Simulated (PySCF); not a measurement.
An unknown gives this computed stick spectrum. Level of theory: TDDFT B3LYP/def2-SVPD, vertical, gas phase, core orbitals frozen in the response in PySCF. Geometries: GFN2-xTB, one conformer each.

```tsv
state	E (eV)	f	main configurations (H = HOMO, L = LUMO)
S1	4.49	0.0001	H→L (89%), H-2→L (10%)
S2	6.01	0.0011	H-1→L (99%)
S3	6.06	0.0002	H-2→L (88%), H→L (10%)
S4	6.40	0.040	H→L+1 (97%)
S5	6.72	0.0005	H-1→L+4 (42%), H-1→L+1 (23%), H→L+3 (16%)
S6	6.87	0.0004	H→L+3 (38%), H-2→L+3 (25%), H-1→L+1 (23%)
S7	6.91	0.0072	H-1→L+3 (40%), H→L+4 (23%), H-2→L+4 (17%)
S8	7.07	0.015	H-1→L+1 (46%), H-1→L+4 (43%)
```

**Question.** Which structure fits? All have the formula C6H8O.
A. `C=C=C=CCOC`
B. `O=C(C)CCC#C`
C. `O[C@@H]1[C@H]2C=CC[C@@H]12`
D. `C=C[C@@H]1C=COC1`

**Answer.** B. Its S1 lies at 4.49 eV; the nearest of the others has S1 at 4.12 eV. S1 is HOMO→LUMO (89%), HOMO-2→LUMO (10%). Löwdin shares by element: HOMO oxygen 46%, carbon 30% or more (atoms not listed hold the other 24%); LUMO carbon 52% or more, oxygen 34%. At the same level the other candidates give, for their lowest levels:
- `O[C@@H]1[C@H]2C=CC[C@@H]12`: 5.62 eV (f 0.051); 5.74 eV (f 0.053); 6.12 eV (f 0.005); 6.42 eV (f 0.015); 6.63 eV (f 0.015); T1 4.10 eV; HOMO -6.23, LUMO 0.06 eV
- `C=C=C=CCOC`: 4.12 eV (f 0.001); 4.88 eV (f 0.111); 5.34 eV (f 0.403); 5.69 eV (f 0.004); 6.37 eV (f 0.009); T1 2.76 eV; HOMO -6.69, LUMO -1.72 eV
- `C=C[C@@H]1C=COC1`: 5.08 eV (f 0.043); 5.76 eV (f 0.020); 6.21 eV (f 0.054); 6.49 eV (f 0.008); 6.51 eV (f 0.048); T1 3.98 eV; HOMO -6.11, LUMO -0.27 eV

Shape of the structure used: `[CH:1]#[C:2][CH2:3][CH2:4][C:5]([CH3:6])=[O:7]`: C2–C3–C4–C5 180°, C3–C4–C5–C6 180°.
Triplets come from the Tamm–Dancoff approximation.

Run times: 4 timed runs behind this (TDDFT B3LYP/def2-SVPD; inputs of 15 atoms) took 28 to 38 s of wall time each, on one thread of Intel Xeon 6975P-C (where recorded). Some hosts were shared, so the times are rough.
